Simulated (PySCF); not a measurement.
Correlation energy of Ra⁷⁰⁺ (radium, charge +70)

Starting occupation: [Ar]. Calculation: PySCF 2.14, in an even-tempered Gaussian basis (17 s from 8.9 bohr⁻², ratio 2.6; 15 p from 12 bohr⁻², ratio 2.6; 5 d from 12 bohr⁻², ratio 2.8; 3 f from 180 bohr⁻², ratio 2.8); X2C-1e with screened-nucleus spin-orbit coupling, Gaussian nucleus. Frozen: [Ne]; 8 electrons correlated; the 64 highest virtual spinors left out.

MP2 pair energies summed by pair of shells (mhartree):

| pair | energy | share (%) |
| --- | --- | --- |
| 3p3/2-3p3/2 | -209.10 | 45.0 |
| 3p1/2-3p3/2 | -159.59 | 34.3 |
| 3p1/2-3p1/2 | -39.36 | 8.5 |
| 3p3/2-3s1/2 | -26.25 | 5.6 |
| 3p1/2-3s1/2 | -15.42 | 3.3 |
| 3s1/2-3s1/2 | -15.10 | 3.2 |

Total MP2 correlation energy: -464.82 mhartree.

The virtual space was cut to 54 spinors, which keep -448.81 of the -464.82 mhartree of MP2 correlation.

```
  level  correlation energy (mhartree)
   CCSD                        -483.96
    (T)                          -1.02
CCSD(T)                        -484.98
```

Diagnostics: T1 = 0.00011, largest double amplitude 0.029.

Cost of the coupled-cluster step: roughly 25 core-seconds, for 8 occupied and 54 virtual spinors.

The coupled-cluster values are those of the cut space; adding the MP2 remainder, -16.01 mhartree, estimates the full space.

At this charge the one-electron X2C treatment keeps the bare 1/r₁₂, with no two-electron picture change or Breit term. The effect here is smaller than on the frozen 1s shell.
